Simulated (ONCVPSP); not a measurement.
# PBE ONCV dataset for Lr (Z = 103), fully relativistic all-electron reference.

```json
{
  "Element": "lawrencium (Lr)",
  "Generator": "ONCVPSP 4.0.1",
  "Type": "optimised norm-conserving Vanderbilt (ONCV)",
  "Functional": "PBE",
  "Relativity": "fully relativistic",
  "Frozen core": "[Xe] 4f14 5d10 5f14",
  "Valence charge": "11",
  "Reference configuration": "6s2 6p6 6d2 7s1",
  "Partial waves": "6s+7s: rc 2.15 bohr, ncon 4, nbas 8, qcut 6.8 1/bohr, 3 projectors, debl 3.2 Ha; 6p: rc 2.15 bohr, ncon 4, nbas 7, qcut 5.7 1/bohr, 2 projectors, debl 1.3 Ha; 6d: rc 3.40 bohr, ncon 4, nbas 9, qcut 4.4 1/bohr, 2 projectors, debl 1.4 Ha",
  "Local potential": "polynomial inside 1.95 bohr (lpopt 5, dvloc0 1 Ha)",
  "Core correction": "Teter function, fcfact 2.5, rcfact 1.05"
}
```

Open shells are filled in proportion to 2j + 1.

Poles of the logarithmic derivatives, all-electron (AE) and pseudo (PS). s: poles at -2.5, 3.2 (AE) and -2.5, 3.2 (PS) Ha. p3/2: poles at -0.4 (AE) and -0.4 (PS) Ha. p1/2: poles at -1.4, 4.1 (AE) and -1.4, 4.0 (PS) Ha. d5/2: poles at 0.2, 2.1 (AE) and 0.2, 2.1 (PS) Ha. d3/2: poles at 0.1, 2.0 (AE) and 0.1, 2.0 (PS) Ha. Test radii: s 2.18, p3/2 2.18, p1/2 2.18, d5/2 3.44, d3/2 3.44 bohr.

- Cutoffs needed: 14 Ha and 17 Ha (the cutoffs (Ha) at which the residual kinetic energy of the hardest occupied pseudo-wave falls to 1 and 0.1 mHa per electron)
- Ghost test: no bound ghost flagged; no localised positive-energy state flagged
- Configuration tests: 2 of 4 tests not solved or not reliable
- rms error of d²Exc/dni dnj: 11.47 mHa without and 8.11 mHa with the model core

Timing: the ONCVPSP run behind this took 11 s on one thread (processor not recorded).
